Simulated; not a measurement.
Reaction (ligand exchange at a B–C bond): `CBCO` + `NC=[Se]` → `CBNC=[Se]` + CH₃OH

Computed with an electronic-structure code on PBE0-D4/def2-TZVP structures; ΔE is electronic, products minus reactants. CCSD(T)/CBS is the MP2 limit (def2-TZVPP, def2-QZVPP) plus CCSD(T) − MP2 in def2-TZVPP, frozen cores. This one scheme is used for every species. Functionals use def2-TZVPP. B3LYP here is the variant with VWN-RPA as its local correlation; programs differ in this. HSE06 is defined as in plane-wave codes. For Se outer-core shells are correlated without core-valence functions, which leaves a few kJ/mol of doubt a bond. Scalar relativity is left out up to krypton. One conformer a species, not always the lowest.

| level | ΔE (kJ/mol) | difference from CCSD(T)/CBS |
| --- | --- | --- |
| PBE-D4 | -107.4 | 11.5 |
| revPBE-D4 | -109.0 | 9.9 |
| BLYP-D4 | -113.9 | 5.0 |
| r2SCAN-D4 | -108.8 | 10.1 |
| B97M-V | -110.9 | 8.0 |
| B3LYP-D4 | -114.6 | 4.3 |
| r2SCANh-D4 | -109.5 | 9.4 |
| r2SCAN0-D4 | -110.4 | 8.5 |
| HSE06-D4 | -109.5 | 9.4 |
| BHLYP-D4 | -116.5 | 2.4 |
| CAM-B3LYP-D4 | -113.2 | 5.7 |
| ωB97X-V | -108.7 | 10.2 |
| ωB97M-V | -109.1 | 9.8 |
| B2PLYP | -116.7 | 2.2 |
| PBE-QIDH | -114.8 | 4.1 |
| PBE | -105.5 | 13.4 |
| BLYP | -110.1 | 8.8 |
| r2SCAN | -108.1 | 10.8 |
| PBE0 | -107.5 | 11.4 |
| B3LYP | -111.6 | 7.3 |
| r2SCANh | -108.7 | 10.2 |
| r2SCAN0 | -109.6 | 9.3 |
| HSE06 | -107.8 | 11.1 |
| BHLYP | -114.0 | 4.9 |
| CAM-B3LYP | -111.1 | 7.8 |
| LC-ωPBE | -104.5 | 14.4 |
| HF/def2-SVP | -121.0 | -2.1 |
| MP2/def2-SVP | -133.4 | -14.5 |
| CCSD(T)/def2-SVP | -133.4 | -14.5 |
| HF/def2-TZVPP | -115.2 | 3.7 |
| MP2/def2-TZVPP | -123.5 | -4.6 |
| SCS-MP2/def2-TZVPP | -123.2 | -4.3 |
| CCSD/def2-TZVPP | -119.6 | -0.7 |
| CCSD(T)/def2-TZVPP | -121.6 | -2.7 |
| HF/def2-QZVPP | -114.9 | 4.0 |
| MP2/def2-QZVPP | -121.9 | -3.0 |
| SCS-MP2/def2-QZVPP | -121.7 | -2.8 |
| HF/CBS(def2) | -114.9 | 4.0 |
| MP2/CBS(def2) | -120.8 | -1.9 |
| CCSD/CBS(def2) | -116.9 | 2.0 |
| CCSD(T)/CBS | -118.9 | 0 |

Largest T1 diagnostic among the species: 0.017.

Leaving LDA and LC-ωPBE aside and taking each functional with its dispersion term where it has one, the values spread over 9.3 kJ/mol, from B2PLYP to PBE-D4. From BLYP to BHLYP (50 % exact exchange), in def2-TZVPP and without D4, ΔE moves by −3.9 kJ/mol. In def2-TZVPP, CCSD(T) changes the Hartree–Fock value by −6.5 kJ/mol (the triples alone add −2.0 kJ/mol) and MP2 changes it by −8.3 kJ/mol.

CCSD(T)/CBS has its own doubt, a few kJ/mol and more with outer-core shells, so smaller differences from it don't rank the levels.

Wall times of runs on species here (6 to 11 atoms): revPBE-D4/def2-TZVPP single point (4 runs), 1.1 to 6.5 s each; BHLYP-D4/def2-TZVPP single point (4 runs), 1.3 to 9.6 s each; B3LYP-D4/def2-TZVPP single point (4 runs), 1.6 to 4.9 s each; r2SCANh-D4/def2-TZVPP single point (4 runs), 2.2 to 13 s each; PBE0-D4/def2-TZVP relaxation (4 runs), 6 to 55 s each; PBE0-D4/def2-TZVP vibrational analysis (4 runs), 29 s to 7.5 min each. They ran on 2 to 4 threads of Arm Neoverse V1 or Arm Neoverse V2 (where recorded). Some hosts were shared, and the program was a development build.
